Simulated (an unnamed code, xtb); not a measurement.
One start relaxed at several levels (xtb for GFN2-xTB, else the unnamed code in def2-TZVP with def2 ECPs; the unnamed code runs restricted): NbO2F, start shape: pyramidal, angles summing to 284°.

```xyz
4

Nb     0.2305     0.5560     0.5661
O     -0.1932     1.1185    -1.3400
O     -1.4740    -0.5261     0.7965
F      1.4368    -1.1484    -0.0226
```
Charge 0, spin multiplicity 1.

Bonds are judged by distance (1.2 times the sum of covalent radii, 1.32 for bridging hydrogen, 1.5 where pieces are held stiffly; atoms across a flat four-ring of two O, N, S or halogen bridges, and doubly bridged s-block atoms, are not joined).

```tsv
level	first stationary point	lowering from it (kcal/mol)	final structure	point group	F–Nb bonds (Å)	Nb–O bonds (Å)	lowest mode (cm⁻¹)	rough cost (core-s, shared machine)
GFN2-xTB	minimum	0.0	same bonds, pyramidal, angles summing to 314°	Cs	1.891	1.718	184	-
PBE0-D3(BJ)	minimum	0.0	___	Cs	___	___	___	60
```

Estimate the withheld PBE0-D3(BJ) entries.


- PBE0-D3(BJ), final structure: same bonds, pyramidal, angles summing to 335°
- PBE0-D3(BJ), F–Nb bonds (Å): 1.898
- PBE0-D3(BJ), Nb–O bonds (Å): 1.705
- PBE0-D3(BJ), lowest mode (cm⁻¹): 176
